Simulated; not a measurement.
Reactions of `C=C[SiH2]S[SiH](Cl)Cl`.

Isolated molecules relaxed with PBE0-D4/def2-TZVP; ΔE leaves out vibrations. CCSD(T)/CBS is the MP2 limit (def2-TZVPP, def2-QZVPP) plus CCSD(T) − MP2 in def2-TZVPP, frozen cores. This one scheme is used for every species. For As, Br outer-core shells are correlated without core-valence functions, which leaves a few kJ/mol of doubt a bond. Scalar relativity is left out up to krypton. Each species was taken in one conformer, which may not be the lowest.

Task: Order these by ΔE at CCSD(T)/CBS, lowest first. (An estimate is asked.)
A. `C=C[SiH2]S[SiH](Cl)Cl` + HBr → `C=C[SiH2]Br` + `S[SiH](Cl)Cl`
B. `C=C[SiH2]S[SiH](Cl)Cl` + H₂O → `O[SiH](Cl)Cl` + `C=C[SiH2]S`
C. `C=C[SiH2]S[SiH](Cl)Cl` + CH₄ → `C[SiH2]S[SiH](Cl)Cl` + ethylene
D. `C=C[SiH2]S[SiH](Cl)Cl` + CH₃OH → `CO[SiH](Cl)Cl` + `C=C[SiH2]S`
E. `C=C[SiH2]S[SiH](Cl)Cl` + arsine → `C=C[SiH2][AsH2]` + `S[SiH](Cl)Cl`
F. `C=C[SiH2]S[SiH](Cl)Cl` → `Cl[Si]Cl` + `C=C[SiH2]S`
G. `C=C[SiH2]S[SiH](Cl)Cl` + `[AlH2][CH2][SiH3]` → `[SiH3]C[SiH](Cl)Cl` + `C=C[SiH2][S][AlH2]`

Result: G (-15.2 kcal/mol), D (-10.6 kcal/mol), B (-8.5 kcal/mol), A (-5.9 kcal/mol), C (+2.0 kcal/mol), E (+9.9 kcal/mol), F (+52.3 kcal/mol).

Largest T1 diagnostic: 0.013, for `Cl[Si]Cl`.

Wall times of runs on species here: PBE0-D4/def2-TZVP vibrational analysis (13 runs), 0.8 s to 4 min each. They ran on 2 to 4 threads of various AMD EPYC, Arm Neoverse and Intel Xeon processors (where recorded). Some shared hosts; development build.
